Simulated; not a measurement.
Excited configurations of the actinium ion Ac+: one electron is placed in a higher orbital outside [Rn] 7s1. The ground configuration is [Rn] 7s2. All-electron calculation, scalar-relativistic Kohn-Sham, r2SCAN, spin-polarised, spherical densities, finite nucleus; open shells are filled with parallel spins first (spin-orbit coupling, left out, can overturn this in heavy ions); meta-GGA in the generalised Kohn-Sham scheme; Fermi nuclear charge, rms radius 5.6697 fm. Program: a radial shooting solver on a logarithmic mesh with Libxc functionals. Excitation = E - E(ground); binding = E(ion) - E, where the ion is the core of charge +2; n* = 2/sqrt(2 binding) in atomic units, and the quantum defect is n - n*.

outer orbital,excitation (eV),binding (eV),n*,quantum defect,eigenvalue (eV),<r> (bohr)
5f,3.233,8.090,2.594,2.406,-3.622,2.279
6d,0.351,10.973,2.227,3.773,-7.779,3.196
6f,7.841,3.482,3.953,2.047,-2.483,8.541
7p,2.870,8.453,2.537,4.463,-6.566,4.915
7d,6.813,4.510,3.474,3.526,-3.440,7.839

The Delta-SCF ionisation energy is 11.323 eV (NIST Atomic Spectra Database: 11.75 eV, semi-empirical). Self-interaction in the functional shifts the binding energies and quantum defects, so they are the method's values and not measured ones.

Timing: 7 timed runs behind this took 0.29 to 0.34 s of wall time each (median 0.31 s), on one thread (processor not recorded).
